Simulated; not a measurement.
Program: an electronic-structure code.

Input:

```yaml
crystal:
  lattice:
    - [4.58, 0.0, 0.0]
    - [3.435, 5.949595, 0.0]
    - [0.0, 0.0, 15.58843]
  atoms:
    - { symbol: Be, position: [0.0, 0.0, 0.0641501] }
    - { symbol: Be, position: [0.5, 0.0, 0.0641501] }
    - { symbol: Be, position: [0.0, 0.3333333, 0.0641501] }
    - { symbol: Be, position: [0.5, 0.3333333, 0.0641501] }
    - { symbol: Be, position: [0.0, 0.6666667, 0.0641501] }
    - { symbol: Be, position: [0.5, 0.6666667, 0.0641501] }
    - { symbol: Be, position: [-0.1666667, 0.2222222, 0.1792493] }
    - { symbol: Be, position: [0.3333333, 0.2222222, 0.1792493] }
    - { symbol: Be, position: [-0.1666667, 0.5555556, 0.1792493] }
    - { symbol: Be, position: [0.3333333, 0.5555556, 0.1792493] }
    - { symbol: Be, position: [-0.1666667, 0.8888889, 0.1792493] }
    - { symbol: Be, position: [0.3333333, 0.8888889, 0.1792493] }
    - { symbol: Be, position: [0.0, 0.0, 0.2943484] }
    - { symbol: Be, position: [0.5, 0.0, 0.2943484] }
    - { symbol: Be, position: [0.0, 0.3333333, 0.2943484] }
    - { symbol: Be, position: [0.5, 0.3333333, 0.2943484] }
    - { symbol: Be, position: [0.0, 0.6666667, 0.2943484] }
    - { symbol: Be, position: [0.5, 0.6666667, 0.2943484] }
    - { symbol: S, position: [0.2541717, 0.0142923, 0.4072527] }
    - { symbol: H, position: [0.0297003, 0.1082561, 0.4714028] }
basis:
  ecutwfc: 500.0
kpoints:
  mp_grid: { grid: [4, 3, 1] }
hamiltonian:
  xc: r2scan
scf:
  occupations: { method: fermi_dirac, width: 0.05 }
  lower_state_search: "off"
  max_iter: 80
neb:
  images: 3
  f_tol: 0.05
  max_iterations: 8
  order_check: false
  constraints: [{ sites: [0, 1, 2, 3, 4, 5] }]
  final_atoms:
    - { symbol: Be, position: [0.0, 0.0, 0.0641501421] }
    - { symbol: Be, position: [0.5, 0.0, 0.0641501421] }
    - { symbol: Be, position: [2.0e-08, 0.3333333067, 0.0641501421] }
    - { symbol: Be, position: [0.50000002, 0.3333333067, 0.0641501421] }
    - { symbol: Be, position: [4.0e-08, 0.6666666133, 0.0641501421] }
    - { symbol: Be, position: [0.50000004, 0.6666666133, 0.0641501421] }
    - { symbol: Be, position: [-0.1666666533, 0.2222222044, 0.1792492894] }
    - { symbol: Be, position: [0.3333333467, 0.2222222044, 0.1792492894] }
    - { symbol: Be, position: [-0.1666666333, 0.5555555111, 0.1792492894] }
    - { symbol: Be, position: [0.3333333667, 0.5555555111, 0.1792492894] }
    - { symbol: Be, position: [-0.1666666133, 0.8888888178, 0.1792492894] }
    - { symbol: Be, position: [0.3333333867, 0.8888888178, 0.1792492894] }
    - { symbol: Be, position: [0.0, 0.0, 0.2943484366] }
    - { symbol: Be, position: [0.5, 0.0, 0.2943484366] }
    - { symbol: Be, position: [2.0e-08, 0.3333333067, 0.2943484366] }
    - { symbol: Be, position: [0.50000002, 0.3333333067, 0.2943484366] }
    - { symbol: Be, position: [4.0e-08, 0.6666666133, 0.2943484366] }
    - { symbol: Be, position: [0.50000004, 0.6666666133, 0.2943484366] }
    - { symbol: S, position: [0.25, 0.0, 0.4034036782] }
    - { symbol: H, position: [-0.3333333067, 0.4444444089, 0.2744618926] }
  n_images: 5
```

Command:

```bash
$ dft run input.yaml --threads 2 --pin off --max-ram 5120MiB --backend cpu --events-out ev --progress --plain --runs-dir out
```

**Question.** What happens when this is run?

**Answer.** The input was rejected before any iteration.

```
Error: YAML parse error: error: line 64 column 3: unknown field `n_images`, expected one of images, spring, climbing, order_check, relax_end_points, f_tol, exx_force_gate, max_iterations, max_displacement, density_extrapolation, optimiser, initial_path, freeze_fraction, magnetization_jump, magnetization_bend, levels_near_fermi, parallel_images, constraints, final_atoms
  --> <input>:64:3
   |
62 |     - { symbol: S, position: [0.25, 0.0, 0.4034036782] }
63 |     - { symbol: H, position: [-0.3333333067, 0.4444444089, 0.274461…
64 |   n_images: 5
   |   ^ unknown field `n_images`, expected one of images, spring, climbing, order_check, relax_end_points, f_tol, exx_force_gate, max_iterations, max_displacement, density_extrapolation, optimiser, initial_path, freeze_fraction, magnetization_jump, magnetization_bend, levels_near_fermi, parallel_images, constraints, final_atoms
65 | checkpoint: { write: ck, compress: false, write_wavefunctions: fals…
```

Timing: the r2SCAN path search behind this (20 atoms in its input) lasted 0.02 s of wall time on 2 threads of Arm Neoverse V2. The host was shared, so the time is rough. The program was a development build.
